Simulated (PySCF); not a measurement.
Geometry (Å), X unknown:
```csv
atom,x,y,z
X1,0.00,0.00,0.00
C2,-0.01,0.00,1.98
O3,-0.03,0.01,3.12
C4,0.01,0.01,-1.98
O5,0.01,0.02,-3.11
C6,1.98,0.00,0.00
O7,3.12,0.00,-0.01
C8,-1.98,-0.01,-0.01
O9,-3.11,-0.03,-0.02
C10,-0.01,1.98,0.01
O11,-0.01,3.11,0.01
C12,0.01,-1.98,0.00
O13,0.02,-3.11,0.01
```

Total charge 0, multiplicity 1, GFN2-xTB geometry.

GIAO shieldings of the other atoms, PBE, dyall-v2z on X and pcJ-1 elsewhere, two-component X2C with screened spin–orbit coupling, gas phase (PySCF).

| atoms | spin-free (ppm) | with spin–orbit (ppm) |
| --- | --- | --- |
| O3/O5/O7/O9/O11/O13 | -72.3 | -69.8 |
| C2/C4/C6/C8/C10/C12 | -20.0 | -14.8 |

The difference holds spin–orbit coupling.

What is X, and roughly what is its own shielding with spin–orbit coupling?

Answers

X is molybdenum (Mo); σ = 2178 ppm at X1. The compound is Mo(CO)6 ([O+]#[C-]->[Mo](<-[C-]#[O+])(<-[C-]#[O+])(<-[C-]#[O+])(<-[C-]#[O+])<-[C-]#[O+], C₆MoO₆).

Of two timed runs behind this (PBE/pcJ-1 Mo:dyall-v2z NMR shielding; inputs of 13 atoms), the shorter took 2 min of wall time and the longer 5.8 min, on one thread of Arm Neoverse V1. The hosts were shared with other jobs, which can slow a run.
